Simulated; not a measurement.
Reaction (ligand exchange at the Sn–O bond): `C[O][Sn][CH3]` + HBr → `[CH3][Sn][Br]` + CH₃OH

Calculated with an electronic-structure code (gas phase, PBE0-D4/def2-TZVP geometries, no zero-point term in ΔE). CCSD(T)/CBS is the MP2 limit (def2-TZVPP, def2-QZVPP) plus CCSD(T) − MP2 in def2-TZVPP, frozen cores. This one scheme is used for every species. Elements past krypton have def2 core potentials. For Br, Sn outer-core shells are correlated without core-valence functions, which leaves a few kJ/mol of doubt a bond. Scalar relativity is left out up to krypton. One conformer a species, not always the lowest.

```tsv
species	HF/CBS(def2) energy (Eh)
`C[O][Sn][CH3]`	-367.51499
HBr	-2573.05821
`[CH3][Sn][Br]`	-2825.51328
CH₃OH	-115.10180
```

Q: Work out ΔE.

A: ΔE = (-2825.51328) + (-115.10180) − (-367.51499) − (-2573.05821) = -0.04188 Eh = -1.14 eV. CCSD(T)/CBS gives -0.90 eV.

Largest T1 diagnostic among the species: 0.017.

In def2-TZVPP, CCSD(T) changes the Hartree–Fock value by +0.31 eV (the triples alone add +0.05 eV) and MP2 changes it by +0.28 eV. The D4 term adds +0.04 eV with B3LYP and +0.03 eV with PBE0; it sums over pairs of atoms, weighted by their polarisabilities, and B3LYP, whose exchange is more repulsive, gets the larger term.

B3LYP here is the variant with VWN-RPA as its local correlation; programs differ in this.

Wall-clock times of runs on species here (2 to 10 atoms): PBE0-D4/def2-TZVPP single point (4 runs), 0.5 to 5.5 s each on 2 threads; PBE0-D4/def2-TZVP vibrational analysis (4 runs), 3.5 to 57 s each on 2 threads, plus one NVIDIA H100 GPU for one of the runs. The processor was AMD EPYC 7R13 (where recorded). Some hosts and some GPUs were shared, and the program was a development build.
